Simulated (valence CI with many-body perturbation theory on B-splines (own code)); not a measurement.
**Energy levels of Es18+**

Level of theory: valence CI with perturbative core correlation (CI+MBPT): three valence electrons over a frozen Dirac-Fock core [Xe] 4f14 5d10, a basis of 8 s, 8 p, 9 d, 9 f, 6 g, 3 h, 2 i functions for each j, with the one-electron correlation potential Σ1, the two-electron term Σ2, the three-electron term Σ3, Breit, model QED; selected CI, second order for the rest (own B-spline code, finite nucleus).

No measured spectrum was set against this ion. As an estimate, terms of the open shell hold to a few per cent of their energy, and close levels can change places; configurations with another count of f electrons can be misplaced by thousands of cm⁻¹. Core correlation moves these levels by up to 15000 cm⁻¹, and in measured spectra 5 to 20 % of such shifts remained as error; rates that hang on mixing are uncertain with them.

Levels 1 to 45 of 74, with energies above the lowest level, (5f5/2 6s^2) J=5/2. "Leading %" is the weight of the configuration and term that name the level; weights of strongly mixed levels are sums over their largest components and can fall short. In the jj column 3d3/2^4 stands for four electrons in 3d with j = 3/2. Lifetimes count E1, E2, E3, M1 and M2 decay at the calculated energies, and are blank where another channel may lead or the interval is too uncertain; long ones can be off by a factor of two.

```tsv
No.	Configuration	Term	J	E (cm⁻¹)	Leading %	Lifetime	Second component	Leading jj
1	5f 6s2	2F°	5/2	0	99			5f5/2 6s^2 (99 %)
2	5f 6s2	2F°	7/2	23552	99	6.61 ms		5f7/2 6s^2 (99 %)
3	6s2 6p	2P°	1/2	54498	99	53.8 ms		6s^2 6p1/2 (99 %)
4	5f2 6s	4H	7/2	178300	89	1.65 μs	10 % 5f2 6s 2G	5f5/2^2 6s (96 %)
5	5f2 6s	4H	9/2	184580	66	354 ns	17 % 5f2 6s 2H	5f5/2^2 6s (86 %)
6	5f2 6s	4F	3/2	187900	83	43.2 ns	15 % 5f2 6s 2D	5f5/2^2 6s (87 %)
7	5f2 6s	4F	5/2	192660	67	76.6 ns	17 % 5f2 6s 2D	5f5/2^2 6s (78 %)
8	5f2 6s	4H	11/2	201660	93	5.94 ms	7 % 5f2 6s 2H	5f5/2 5f7/2 6s (94 %)
9	5f2 6s	4F	9/2	205250	32	50.9 ns	31 % 5f2 6s 2G	5f5/2 5f7/2 6s (90 %)
10	5f2 6s	4F	7/2	205450	85	135 ns	10 % 5f2 6s 2G	5f5/2 5f7/2 6s (97 %)
11	5f2 6s	2H	9/2	213280	67	186 ns	22 % 5f2 6s 4F	5f5/2 5f7/2 6s (90 %)
12	5f2 6s	2G	7/2	215230	55	47.9 ns	27 % 5f2 6s 2F	5f5/2 5f7/2 6s (88 %)
13	5f2 6s	2F	5/2	215230	43	24.0 ns	29 % 5f2 6s 4F	5f5/2 5f7/2 6s (79 %)
14	5f2 6s	4H	13/2	215540	87	14.3 ms	13 % 5f2 6s 2I	5f7/2^2 6s (53 %)
15	5f2 6s	4P	1/2	218120	82	53.0 ns	12 % 5f2 6s 2S	5f5/2^2 6s (77 %)
16	5f 6s 6p	4G	5/2	224760	55	3.60 ns	12 % 5f 6s 6p 4F	5f5/2 6s 6p1/2 (84 %)
17	5f2 6s	4P	3/2	226220	59	19.9 ns	28 % 5f2 6s 2D	5f5/2 5f7/2 6s (89 %)
18	5f2 6s	4P	5/2	227200	42	18.1 ns	30 % 5f2 6s 2F	5f5/2 5f7/2 6s (85 %)
19	5f2 6s	2H	11/2	228530	53	19.3 ms	45 % 5f2 6s 2I	5f5/2 5f7/2 6s (84 %)
20	5f2 6s	2G	9/2	232490	49	31.8 ns	43 % 5f2 6s 4F	5f7/2^2 6s (95 %)
21	5f2 6s	4P	3/2	233020	38	6.56 ns	31 % 5f2 6s 2D	5f5/2 5f7/2 6s (74 %)
22	5f2 6s	2I	13/2	239980	87	4.58 ms	13 % 5f2 6s 4H	5f5/2 5f7/2 6s (53 %)
23	5f 6s 6p	4G	7/2	240890	42	427 ps	11 % 5f2 6s 2F	5f5/2 6s 6p1/2 (76 %)
24	5f2 6s	2F	7/2	242840	61	2.29 ns	19 % 5f2 6s 2G	5f7/2^2 6s (78 %)
25	5f2 6s	2I	11/2	244160	55	2.94 ms	40 % 5f2 6s 2H	5f7/2^2 6s (78 %)
26	5f2 6s	2P	1/2	244380	85	42.6 ns	10 % 5f2 6s 4P	5f5/2 5f7/2 6s (87 %)
27	5f2 6s	4P	5/2	245800	21	503 ps	14 % 5f 6s 6p 4D	5f5/2 6s 6p1/2 (56 %)
28	5f 6s 6p	4F	3/2	247290	48	400 ps	28 % 5f 6s 6p 2D	5f5/2 6s 6p1/2 (86 %)
29	5f2 6s	2D	5/2	253650	37	790 ps	21 % 5f2 6s 4P	5f7/2^2 6s (59 %)
30	5f 6s 6p	4D	7/2	253770	42	1.67 ns	24 % 5f 6s 6p 4F	5f7/2 6s 6p1/2 (93 %)
31	5f2 6s	2P	3/2	261640	68	9.09 ns	24 % 5f2 6s 2D	5f7/2^2 6s (77 %)
32	5f 6s 6p	4G	9/2	270030	35	346 ps	32 % 5f 6s 6p 2G	5f7/2 6s 6p1/2 (96 %)
33	5f 6s 6p	2F	5/2	274370	41	299 ps	39 % 5f 6s 6p 2D	5f7/2 6s 6p1/2 (90 %)
34	5f 6s 6p	2G	7/2	276900	52	257 ps	24 % 5f 6s 6p 2F	5f7/2 6s 6p1/2 (94 %)
35	5f2 6s	2S	1/2	284530	65	1.52 ns	9 % 5f2 6s 2P	5f7/2^2 6s (78 %)
36	6s2 6p	2P°	3/2	299940	99	903 ns		6s^2 6p3/2 (99 %)
37	6s 6p2	4P	1/2	317980	47	187 ps	22 % 6s 6p2 2S	6s 6p1/2^2 (80 %)
38	5f3	4I°	9/2	377160	73	39.0 ns	23 % 5f3 2H°	5f5/2^3 (90 %)
39	5f3	4F°	3/2	393140	40	5.05 ns	35 % 5f3 2D°	5f5/2^3 (88 %)
40	5f3	4I°	11/2	395560	91	92.0 ns	8 % 5f3 2H°	5f5/2^2 5f7/2 (96 %)
41	5f3	4G°	5/2	404540	48	8.19 ns	20 % 5f3 2F°	5f5/2^3 (78 %)
42	5f3	2G°	9/2	406510	34	15.8 ns	26 % 5f3 2H°	5f5/2^2 5f7/2 (88 %)
43	5f3	4I°	13/2	408250	74	83.0 ns	22 % 5f3 2K°	5f5/2^2 5f7/2 (62 %)
44	5f3	4S°	3/2	410380	45	8.98 ns	27 % 5f3 4F°	5f5/2^2 5f7/2 (93 %)
45	5f3	4F°	5/2	411620	60	7.09 ns	23 % 5f3 4G°	5f5/2^2 5f7/2 (91 %)
```

Where two levels of one J and parity lie close, their mixing, g and order are uncertain.

The ionisation energy to 6s2 1S_0 of the next ion comes out as 357.67 eV (NIST: 367 ± 19 eV (theoretical)). All 74 levels together are meant to be complete up to 458660 cm⁻¹.

Timing: the run behind this took 3.5 min (wall time) on one thread of Arm Neoverse V1. The host was shared with other jobs.
